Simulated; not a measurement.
Input (RI-MP2/cc-pVQZ):
A basis named .json is the Basis Set Exchange file of that set.

Input:
```yaml
crystal:
  periodic: [false, false, false]
  atoms:
    - {symbol: B, position_ang: [-0.63997598, -0.46592118, -0.04260013]}
    - {symbol: Br, position_ang: [-0.74773772, 1.20691781, -0.91323489]}
    - {symbol: Br, position_ang: [0.83916286, -1.14035765, 0.91932062]}
basis:
  gaussian:
    orbitals: cc-pVQZ
    fitting: {mean_field: def2-universal-jkfit, correlation: cc-pVQZ-RIFIT.json}
magnetization: {spin_polarized: true, initial_magnetization: 1}
correlation: {method: mp2, electrons: outside_noble_gas}
```

Output:

```
Functional definition: HF
integrals: 0.21 GiB planned
607 factors; integrals over basis functions are off by at most 4.4e-1 eV
584 factors; integrals over basis functions are off by at most 1.3e2 eV
mean field: 0.86 GiB planned
mean field evaluation 1: about -140671.3964 eV, gradient 1.0e1 eV
mean field evaluation 2: about -140672.3836 eV, gradient 6.3e0 eV
mean field evaluation 4: about -140672.8084 eV, gradient 9.3e-1 eV
mean field evaluation 8: about -140672.8370 eV, gradient 2.0e-6 eV
mean field -140672.83704061 eV, -5169.6314097688 hartree, gradient 2.0e-6 eV, S^2 0.757415; 0 other end points of the search recorded, 0 dependent functions left out
29 core orbitals not correlated
reference -140672.83704061 eV, -5169.6314097688 hartree; 9, 8 occupied and 153, 154 virtual orbitals, 584 factors
second order -11.70234439 eV of doubles, -0.00000000 eV of singles
Total energy: -140684.53938501 eV, -5170.0614629932 hartree
```

It need not be the lowest isomer of its formula.
